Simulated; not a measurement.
Problem. At+, configuration [Xe] 4f13 5d10 6s2 6p5 (not the ground configuration). All-electron calculation, scalar-relativistic Kohn-Sham, SCAN, spin-unpolarised, spherical densities, finite nucleus; meta-GGA in the generalised Kohn-Sham scheme; Fermi nuclear charge, rms radius 5.5391 fm. Program: a radial shooting solver on a logarithmic mesh with Libxc functionals. Some entries of the table are withheld. Estimate them.

orbital  occ.  eigenvalue (eV)  r(max) (bohr)
1s          2        -96000.42       0.009300
2s          2        -17464.81        0.05429
2p          6        -14859.15        0.04555
3s          2        -4303.762         0.1531
3p          6        -3560.745         0.1540
3d         10              (1)         0.1258
4s          2        -1044.783            (2)
4p          6        -799.5112         0.3627
4d         10        -525.3873         0.3672
4f         13        -227.4318         0.3258
5s          2        -210.1260         0.7305
5p          6        -138.0695         0.8106
5d         10         -56.5248         0.9395
6s          2         -30.9280          1.656
6p          5         -16.2190            (3)

Solution. 
(1) 3d eigenvalue (eV): -2834.681
(2) 4s r(max) (bohr): 0.3430
(3) 6p r(max) (bohr): 2.036

Time and hardware: the run behind this needed 0.15 s (wall time) on one thread of Arm Neoverse V2. The host was shared with other jobs.
